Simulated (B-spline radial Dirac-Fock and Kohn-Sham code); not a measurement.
# Core and valence levels of Hs⁹⁹⁺

System: hassium as Hs⁹⁹⁺ in the configuration [He] 2s2 2p5 (predicted ground configuration); nuclear rms radius 5.9666 fm (A = 269).

Input file task.json (cfg lists n, l and occupation; rrms is the nuclear radius in fm):

```json
{"items": [{
  "Z": 108,
  "q": 99,
  "cfg": [[1, 0, 2], [2, 0, 2], [2, 1, 5]],
  "A": 269,
  "rrms": 5.9666,
  "do": ["binding"]
}]}
```

Run with: `python xray_run.py task.json out`

The computed values come from a radial B-spline solver: multi-electron Dirac-Fock with separately optimised hole states, Breit and Lamb-shift corrections added in first order. Electron correlation is not included. Energies are counted from the vacuum level.

All terms are in eV, carry their sign (relaxation lowers the binding energy) and add up to the binding energy; ⟨r⟩ is the mean radius of the orbital in the initial state.

```
 subshell  −ε (Koopmans)  relaxation    Gaunt  retardation      QED  binding energy  ⟨r⟩ (bohr)
   K (1s)       186999.5      -30.97  -847.65        64.55  -464.92        185720.5       0.010
  L1 (2s)        46520.1       -3.48  -109.59         8.06   -90.07         46325.0       0.043
L2,3 (2p)        39632.7       -3.68  -126.04        22.98   -16.23         39509.7       0.045
```

For the deepest level, K (1s), the Breit terms make up -0.422 % of the binding energy, QED -0.250 % and orbital relaxation -0.017 %.

Going to the tabulated ground configuration of the next ion removes an electron from L2,3 (2p), computed at 39509.7 eV. NIST lists 36400 ± 500 eV as the ionisation energy of this species (theoretical), -3109.74 eV from the computed value. Where a p, d or f shell is open in either ion the computed value averages over both j values and all terms, while the table refers to the lowest levels; that difference holds spin-orbit splitting (largest in heavy or highly charged ions), term energies where several electrons share open shells, and correlation, and it can reach 10 % or more.
